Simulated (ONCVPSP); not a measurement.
**Pa (Z = 91), ONCV: configuration errors across variants**

ONCVPSP 4.0.1 input, shortened (lines: element, Z, core and valence counts, functional; n l f; lmax; l rc ep ncon nbas qcut; lloc lpopt rc5 dvloc0; l nproj debl; icmod fcfact rcfact), PBE, scalar-relativistic:

```
  Pa 91.00   13    5        4      upf
    1    0    2.00
    2    0    2.00
    2    1    6.00
    3    0    2.00
    3    1    6.00
    3    2   10.00
    4    0    2.00
    4    1    6.00
    4    2   10.00
    4    3   14.00
    5    0    2.00
    5    1    6.00
    5    2   10.00
    5    3    2.00
    6    0    2.00
    6    1    6.00
    6    2    2.00
    7    0    1.00
    3
    0    2.70    0.00    3    7    4.10
    1    2.35    0.00    3    7    6.60
    2    2.95    0.00    5    9    3.60
    3    1.85    0.00    4    9    7.80
    4    5    1.55    0.00
    0    2    1.80
    1    2    2.90
    2    2    0.50
    3    2    3.90
    0    0.00    0.00
```

All-electron excitation energies from the reference (eV): (1) 5f2 6s2 6p6 6d1 7s2 -1.860; (2) 5f2 6s2 6p6 6d1 7s1 4.729; (3) 5f1 6s2 6p6 6d2 7s1 6.189.

4 further variants failed, have other tests or too few solved ones, and are left out.

A true bound ghost makes a file unfit for plane-wave use even where its test errors are small: the radial tests pick states by their node count and pass the ghost by.

Errors AE − PS in meV (a dash: test not solved or not reliable):

```csv
change,(1),(2),(3),bound ghosts,GHOST(+) flags above zero
base,-4.5,-3.2,+118,s,p
s: qcut 2.8; p: qcut 4.5; d: qcut 2.4; f: qcut 5.3,-5.0,-2.8,+202,s,p
s: qcut 3.1; p: qcut 4.9; d: qcut 2.7; f: qcut 5.8,-5.2,-3.0,+181,s,p
s: qcut 3.5; p: qcut 5.6; d: qcut 3; f: qcut 6.6,-5.1,-3.2,+151,s,p
s: qcut 3.8; p: qcut 6.1; d: qcut 3.4; f: qcut 7.3,-4.9,-3.3,+131,s,p
```

Q: Give the same row for: s: qcut 4.3; p: qcut 6.9; d: qcut 3.8; f: qcut 8.2.

A: -4.3, -3.2, +109; bound ghosts: s; GHOST(+) flags above zero: p.

Run times: 6 timed runs behind this took 8.3 to 9 s of wall time each (median 8.6 s), on one thread (processor not recorded).
